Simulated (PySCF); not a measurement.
## Bh⁹⁴⁺: ionisation energy

Bh⁹⁴⁺ [Ne] 3s2 3p1 (2P) → Bh⁹⁵⁺ [Ne] 3s2 (1S), as a difference of total energies. Computed with PySCF 2.14 in an uncontracted even-tempered set (16 s from 39 bohr⁻², ratio 2.5; 13 p from 51 bohr⁻², ratio 2.5; 4 d from 190 bohr⁻², ratio 2.7; 4 f from 280 bohr⁻², ratio 2.7), with the spin-free X2C one-electron Hamiltonian (Gaussian nucleus). Correlated levels: outer shells: 1s2 frozen; virtual orbitals above 40 to 60 times the deepest correlated orbital energy dropped. The calculations carry no spin-orbit coupling.

```tsv
method	ionisation energy (eV)
UHF	15563.5
MP2 (outer shells)	15564.4
SCS-MP2 (outer shells)	15564.3
CCSD (outer shells)	15564.4
CCSD(T) (outer shells)	15564.4
```

A first-order spin-orbit estimate (lowest level to lowest level, LS coupling) adds 1296.9 eV.

Breit and QED terms and the two-electron picture change are absent.

First order in ζ underestimates the shift of j = l − 1/2 levels at high Z.

For comparison: 17300 ± 400 eV (theoretical estimate listed by NIST; NIST Atomic Spectra Database, ionization energies).
